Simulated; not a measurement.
All-electron atom: Np IV in [Rn] 5f4.

Calculated with a radial shooting solver on a logarithmic mesh with Libxc functionals: Dirac Kohn-Sham, LDA (Slater exchange, Perdew-Wang correlation), spin-unpolarised, spherical densities, finite nucleus; open shells are shared between the two j in proportion to 2j + 1; Fermi nuclear charge, rms radius 5.7436 fm.

Energy parts (eV):
part                       energy
total                  -784891.96
kinetic                 965067.60
electron-nucleus      -2027400.40
Hartree                 290311.03
exchange-correlation    -12870.19

Orbitals (lengths in bohr, moments of r in powers of bohr; r(90%) holds 90 % of the orbital's charge):
orbital     occ.  eigenvalue (eV)  r(90%)
1s1/2          2        -118671.7  0.0249
2s1/2          2        -22277.89  0.0881
2p1/2          2        -21520.89  0.0762
2p3/2          4        -17486.47  0.0899
3s1/2          2        -5661.547   0.214
3p1/2          2        -5310.713   0.206
3p3/2          4        -4378.685   0.232
3d3/2          4        -3813.722   0.207
3d5/2          6        -3625.522   0.214
4s1/2          2        -1468.846   0.451
4p1/2          2        -1309.173   0.454
4p3/2          4        -1064.586   0.505
4d3/2          4        -807.7688   0.512
4d5/2          6        -762.9028   0.528
4f5/2          6        -424.8638   0.534
4f7/2          8        -413.0589   0.542
5s1/2          2        -346.9721   0.923
5p1/2          2        -284.1118   0.966
5p3/2          4        -225.0489    1.08
5d3/2          4        -132.4538    1.23
5d5/2          6        -123.6714    1.27
6s1/2          2         -72.8176    2.03
6p1/2          2         -54.3282    2.28
6p3/2          4         -44.3591    2.59
5f5/2    1.71429         -27.6862    2.13
5f7/2    2.28571         -26.6785    2.19

The highest occupied level is 5f7/2 at -26.679 eV. For comparison, the ionisation energy in NIST's Atomic Spectra Database is 33.8 eV (semi-empirical). In exact Kohn-Sham theory the highest level is minus the ionisation energy, but local and semilocal functionals leave it too shallow, through self-interaction and a potential that decays too fast; potentials with the right tail come closer.

Beside tabulated values, note that spin-unpolarised runs miss the spin-polarisation part of the exchange energy of open shells.

Timing: the calculation behind this took 0.16 s of wall time on one thread (processor not recorded).
